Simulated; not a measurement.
`C=C(Cl)Br` + H₂O → `C=C(O)Br` + HCl at 298.15 K and 1 bar (formal hydrolysis of a C–Cl bond).

Isolated molecules relaxed with PBE0-D4/def2-TZVP; ΔE leaves out vibrations. CCSD(T)/CBS is the MP2 limit (def2-TZVPP, def2-QZVPP) plus CCSD(T) − MP2 in def2-TZVPP, frozen cores. This one scheme is used for every species. For Br outer-core shells are correlated without core-valence functions, which leaves a few kJ/mol of doubt a bond. Scalar relativity is left out up to krypton. Each species was taken in one conformer, which may not be the lowest.

```tsv
species	CCSD(T)/CBS energy (Eh)	H − E (kJ/mol)	S (J/(mol·K))
`C=C(Cl)Br`	-3110.37015	101.5	304.8
H₂O	-76.37941	66.4	188.7
`C=C(O)Br`	-2726.36773	137.5	298.6
HCl	-460.38127	26.6	186.8
```

H − E and S are ideal-gas, rigid-rotor, harmonic terms from PBE0-D4/def2-TZVP, for one conformer and one mirror image of each species. 1 Eh = 2625.50 kJ/mol, R = 8.31446 J/(mol·K).

Q: By hand: ΔE, ΔH, ΔS and ΔG.

A: ΔE = (-2726.36773) + (-460.38127) − (-3110.37015) − (-76.37941) = 0.00056 Eh = 1.5 kJ/mol. Δ(H − E) = 137.5 + 26.6 − 101.5 − 66.4 = -3.8, so ΔH = -2.3 kJ/mol. ΔS = 298.6 + 186.8 − 304.8 − 188.7 = -8.1 J/(mol·K). ΔG = -2.3 − 298.15 × (-8.1)/1000 = 0.1 kJ/mol.

Q: By hand: the equilibrium constant, and the temperature at which ΔG would vanish if ΔH and ΔS stayed fixed.

A: log₁₀ K = −ΔG/(RT ln 10) = 0.0. ΔG = 0 at ΔH/ΔS = 284 K, though so small a ΔH makes that figure unsure.

TΔS isn't small against ΔH here. The sign of ΔG lies within the doubt. A doubt of 5 kJ/mol in ΔE shifts log₁₀ K by 0.9 here. Other conformers and mirror images would add mixing entropy, several J/(mol·K) or more a flexible species. These are equilibria of isolated gas molecules and say nothing of rates. Largest T1 diagnostic: 0.010 (customary marks: 0.02 for closed shells, 0.045 for open ones).

Wall times of runs on species here (2 to 7 atoms): PBE0-D4/def2-TZVPP single point (4 runs), 0.2 to 2.6 s each; CCSD(T)/def2-QZVPP single point (2 runs), 0.95 to 1.4 s each; PBE0-D4/def2-TZVP relaxation (4 runs), 0.65 to 18 s each; CCSD(T)/def2-TZVPP single point (4 runs), 0.25 to 74 s each; MP2/def2-QZVPP single point (2 runs), 14 to 17 s each; PBE0-D4/def2-TZVP vibrational analysis (4 runs), 0.8 to 89 s each. They ran on 2 threads of Arm Neoverse V2 (where recorded). Some hosts were shared, so the times are rough. The program was a development build.
